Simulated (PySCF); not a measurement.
Predicted spectroscopic data

- geometry: GFN2-xTB
- shieldings: GIAO PBE0/pcSseg-1
- run in PySCF 2.14.0 with density-fitted response routines
- rapidly exchanging positions averaged, in vacuum, non-relativistic Hamiltonian, one computed conformer

Chemical shifts δ = σref − σ; ¹H, ¹³C vs TMS, all at this level. Splittings of carbon signals by F and P are missing where no couplings were computed. Where no couplings were computed, multiplicities follow the n + 1 count of equivalent neighbours, and m marks all less simple cases (inequivalent or close neighbours, rings, F or P nearby). Shifts are as computed. Against solution values, carbons near 30 ppm lie about +3 ppm off and those near 130 ppm about +5 ppm. Of 1211 compounds with measured shifts, 218 miss one by over three times the rms of a fit or turn the order of signals round; such compounds aren't used in these exercises.

**1.** SMILES C#CC(C)(C#C)[SiH2]C, C₇H₁₀Si. ¹H NMR (500 MHz, computed): δ 4.24 (q, 2H), 1.75 (s, 2H), 1.64 (s, 3H), 0.50 (t, 3H). ¹³C{¹H} NMR (computed): δ 90.4 (C), 76.9 (CH), 27.5 (CH3), 14.7 (C), -8.2 (CH3).

**2.** SMILES C[C@@H](F)[SiH2]C#CC#N, C₅H₆FNSi. ¹H NMR (500 MHz, computed): δ 5.21 (m, 1H), 4.65 (m, 1H), 4.33 (m, 1H), 1.72 (m, 3H). ¹³C{¹H} NMR (computed): δ 111.1, 90.3, 90.1, 88.7, 21.9.

Time and hardware: of two timed runs behind this (PBE0/pcSseg-1 NMR shielding; inputs of 14 to 18 atoms), the shorter needed 52 s of wall time and the longer 56 s, on one thread of Arm Neoverse N1. The hosts were shared with other jobs, which can slow a run.
